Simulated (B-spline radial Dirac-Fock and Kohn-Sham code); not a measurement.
Model: relativistic Hartree-Fock (Dirac-Fock) wave functions, averaged over the configuration. Program: a radial atomic solver.

Q: This computed X-ray form factor belongs to an atom or ion in its tabulated ground configuration. Which?

| sin θ/λ (Å⁻¹) | f₀ |
| --- | --- |
| 0.05 | 42.975 |
| 0.25 | 42.380 |
| 0.45 | 41.042 |
| 0.7 | 38.506 |
| 0.9 | 35.986 |
| 1 | 34.624 |
| 1.6 | 26.371 |
| 1.8 | 23.967 |
| 2.5 | 17.829 |

A: Bh⁶⁴⁺, with 43 electrons in [Kr] 4d7. f₀ tends to the number of electrons as s goes to zero, which the first rows give only roughly, and the rate of fall reflects the nuclear charge, 107.

Q: This computed X-ray form factor belongs to an atom or ion in its tabulated ground configuration. Which?

```tsv
sin θ/λ (Å⁻¹)	f₀
0.1	38.927
0.18	38.764
0.36	38.073
0.44	37.629
0.69	35.774
1.33	29.098
2.57	17.893
3.98	11.787
7.7	5.227
```

A: Mt⁷⁰⁺, with 39 electrons in [Kr] 4d3. f₀ tends to the number of electrons as s goes to zero, which the first rows give only roughly, and the rate of fall reflects the nuclear charge, 109.

Q: This computed X-ray form factor belongs to an atom or ion in its tabulated ground configuration. Which?

```csv
sin θ/λ (Å⁻¹),f₀
0.15,11.991
0.2,11.984
0.25,11.974
0.9,11.676
1,11.603
1.6,11.040
4,7.990
5,6.881
6,5.944
```

A: Fm⁸⁸⁺, with 12 electrons in [Ne] 3s2. f₀ tends to the number of electrons as s goes to zero, which the first rows give only roughly, and the rate of fall reflects the nuclear charge, 100.

Q: This computed X-ray form factor belongs to an atom or ion in its tabulated ground configuration. Which?

```tsv
sin θ/λ (Å⁻¹)	f₀
0.08	13.988
0.27	13.868
0.32	13.815
0.39	13.726
0.46	13.622
0.55	13.466
0.78	12.965
1.33	11.371
2.26	8.565
```

A: Er⁵⁴⁺, with 14 electrons in [Ne] 3s2 3p2. f₀ tends to the number of electrons as s goes to zero, which the first rows give only roughly, and the rate of fall reflects the nuclear charge, 68.
